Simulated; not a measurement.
Results of a calculation; reference values are marked as such.
S I, configuration [Ne] 3p6 (not the ground configuration).

Code: a radial shooting solver on a logarithmic mesh with Libxc functionals. Model: scalar-relativistic Kohn-Sham, PBE, spin-unpolarised, spherical densities, point nucleus.

Energy parts (eV):
part                      energy
total                 -10837.853
kinetic                10878.963
electron-nucleus      -25815.167
Hartree                 4788.643
exchange-correlation    -690.292

Orbitals (lengths in bohr, moments of r in powers of bohr):
\begin{tabular}{lrrr}
orbital & occ. & eigenvalue (eV) & <r> \\ \hline
1s & 2 & -2408.799 & 0.09687 \\
2s & 2 & -214.5193 & 0.4788 \\
2p & 6 & -159.2872 & 0.4423 \\
3s & 0 & -18.5604 & 1.670 \\
3p & 6 & -8.0759 & 2.004 \\
\end{tabular}

The highest occupied level is 3p at -8.076 eV. The configuration is held as typed, so some empty levels lie below it. Summed over all electrons, <r^2> = 30.92 bohr^2, which gives a Langevin (diamagnetic) susceptibility term of -24.5 x 10^-6 cm^3/mol.

Cost: the calculation behind this took 0.05 s on one thread (processor not recorded).
